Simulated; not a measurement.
Reactions of `CC(C)[O][Cd][O]C(C)C`.

Program: an electronic-structure code. Geometries: PBE0-D4/def2-TZVP. ΔE: electronic, gas phase. CCSD(T)/CBS adds triple-zeta CCSD(T) − MP2 to the extrapolated MP2 energy (def2 sets, frozen cores). This one scheme is used for every species, atoms too. No spin–orbit coupling; open shells (•) take unrestricted orbitals. Spin–orbit coupling would lower the free atoms: a little for C, O. def2 core potentials past Kr. For Cd, Sn outer-core shells are correlated without core-valence functions, so the limit isn't a true one: a few kJ/mol of doubt a bond, and 10 to 20 or more in all where bonds break to atoms. Each species was taken in one conformer, which may not be the lowest.

Problem. Order these by ΔE at CCSD(T)/CBS, lowest first. (An estimate is asked.)
A. `CC(C)[O][Cd][O]C(C)C` + `[AlH2][SH]` → `C[CH](C)[AlH][SH]` + `CC(C)[O][Cd][OH]`
B. `CC(C)[O][Cd][O]C(C)C` → `CC(C)[O][Cd][OH]` + `C=CC`
C. `CC(C)[O][Cd][O]C(C)C` → 6 C• + Cd (atom) + 14 H• + 2 O•
D. `CC(C)[O][Cd][O]C(C)C` + `[OH][SnH2][F]` → `CC(C)[O][SnH2][F]` + `CC(C)[O][Cd][OH]`

Solution. A (-45.6 kJ/mol), D (+0.2 kJ/mol), B (+71.3 kJ/mol), C (+8720.8 kJ/mol).

Largest T1 diagnostic: 0.016, for `CC(C)[O][Cd][OH]`.

Wall-clock times of runs on species here: PBE0-D4/def2-TZVP vibrational analysis (5 runs), 32 s to 4.6 min each. They ran on 2 to 4 threads of AMD EPYC 7R13 or Arm Neoverse V1 (where recorded), plus one NVIDIA H100 GPU for one of the runs. Some shared hosts and GPUs; development build.
